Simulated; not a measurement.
All-electron atom: the einsteinium ion Es0.25+ in [Hg] 5f11 6p(up 3, down 2.75) 7s2 (fractional occupations, a model configuration).

All-electron calculation, non-relativistic Kohn-Sham, BLYP, spin-polarised, spherical densities, point nucleus; open shells are filled with parallel spins first (spin-orbit coupling, left out, can overturn this in heavy ions); relativity is left out, which matters for an element this heavy. Program: a radial shooting solver on a logarithmic mesh with Libxc functionals.

Energy parts (hartree):
total: -30550.5459
kinetic: 30545.7879
electron-nucleus: -72492.4262
Hartree: 11888.5739
exchange-correlation: -492.4816

Orbitals (lengths in bohr, moments of r in powers of bohr; r(max) is where P^2 peaks):
| orbital | occ. | eigenvalue (hartree) | <1/r> | r(max) |
|---|---|---|---|---|
| 1s up | 1 | -4299.496 | 98.44 | 0.01014 |
| 1s down | 1 | -4299.496 | 98.44 | 0.01014 |
| 2s up | 1 | -756.8099 | 23.42 | 0.05475 |
| 2s down | 1 | -756.8080 | 23.42 | 0.05475 |
| 2p up | 3 | -734.0994 | 23.47 | 0.04233 |
| 2p down | 3 | -734.0981 | 23.47 | 0.04233 |
| 3s up | 1 | -195.2177 | 9.282 | 0.1473 |
| 3s down | 1 | -195.1963 | 9.283 | 0.1473 |
| 3p up | 3 | -183.9171 | 9.252 | 0.1378 |
| 3p down | 3 | -183.8973 | 9.253 | 0.1378 |
| 3d up | 5 | -162.7890 | 9.213 | 0.1070 |
| 3d down | 5 | -162.7743 | 9.213 | 0.1070 |
| 4s up | 1 | -51.00358 | 4.266 | 0.3182 |
| 4s down | 1 | -50.99523 | 4.267 | 0.3182 |
| 4p up | 3 | -45.64736 | 4.195 | 0.3142 |
| 4p down | 3 | -45.63845 | 4.195 | 0.3142 |
| 4d up | 5 | -35.61931 | 4.056 | 0.3006 |
| 4d down | 5 | -35.60869 | 4.056 | 0.3006 |
| 4f up | 7 | -21.61073 | 3.846 | 0.2512 |
| 4f down | 7 | -21.59415 | 3.846 | 0.2513 |
| 5s up | 1 | -11.12902 | 2.026 | 0.6415 |
| 5s down | 1 | -11.06196 | 2.028 | 0.6411 |
| 5p up | 3 | -8.95741 | 1.937 | 0.6572 |
| 5p down | 3 | -8.88839 | 1.939 | 0.6567 |
| 5d up | 5 | -5.10685 | 1.739 | 0.6952 |
| 5d down | 5 | -5.03454 | 1.740 | 0.6944 |
| 6s up | 1 | -1.51973 | 0.8396 | 1.382 |
| 6s down | 1 | -1.47470 | 0.8324 | 1.388 |
| 6p up | 3 | -0.93047 | 0.7365 | 1.516 |
| 6p down | 2.75 | -0.89457 | 0.7273 | 1.526 |
| 5f up | 7 | -0.59676 | 1.264 | 0.8133 |
| 5f down | 4 | -0.52808 | 1.256 | 0.8130 |
| 7s up | 1 | -0.16851 | 0.2831 | 3.755 |
| 7s down | 1 | -0.16534 | 0.2800 | 3.800 |

The highest occupied level is 7s down at -4.499 eV. The spin density at the nucleus is 0.127 e/bohr^3 (1s -0.026, 2s -0.242, 3s -0.504, 4s -0.014, 5s -1.716, 6s 2.378, 7s 0.250). The electron density at the nucleus is 7.021e+05 e/bohr^3.

Cost: the calculation behind this took 0.28 s (wall time) on one thread (processor not recorded).
